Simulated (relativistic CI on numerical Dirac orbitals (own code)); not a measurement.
**Radial parameters of Cm⁸⁹⁺**

These numbers are calculated, not measured: Dirac-Coulomb-Breit CI, separate exchange-only KLI orbitals for each configuration, QED by a radiative potential, unscaled Slater integrals (own radial code, finite nucleus).

Slater integrals F^k, G^k are unscaled and averaged over j, outside the closed core 1s2; ζ comes from projecting the Hamiltonian with its Breit term on Σ l·s of the shell.

- 2s²2p³: F^2(2p,2p) = 1.9001e+06, ζ(2p) = 2.6623e+07 cm⁻¹; <r>(2p) = 0.04808, <r^2>(2p) = 0.002864 (bohr units).
- 2s2p⁴: F^2(2p,2p) = 1.8991e+06, G^1(2s,2p) = 2.128e+06, ζ(2p) = 2.6602e+07 cm⁻¹; <r>(2s) = 0.05162, <r^2>(2s) = 0.003221, <r>(2p) = 0.0481, <r^2>(2p) = 0.002867 (bohr units).
- 2p⁵: ζ(2p) = 2.6581e+07 cm⁻¹; <r>(2p) = 0.04814, <r^2>(2p) = 0.002872 (bohr units).

Averages of the first 10 configurations, taken without configuration mixing, which lowers the lowest level and can move excited configurations by several eV; other configurations of the list can lie among them:

```csv
Configuration,Parity,States,Average energy above the lowest level (eV)
2s²2p³,odd,20,4930.5
2s2p⁴,even,30,8798.5
2p⁵,odd,6,12755.8
2s²2p²3s,even,30,21210.1
2s²2p²3p,odd,90,22346.3
2p⁴3s,even,30,28954.9
2s²2p²3d,even,150,23161.2
2p⁴3p,odd,90,30070.6
2p⁴3d,even,150,30887.0
2s2p³3s,odd,80,25037.6
```

The calculation behind this needed 1.1 s on one thread (processor not recorded).
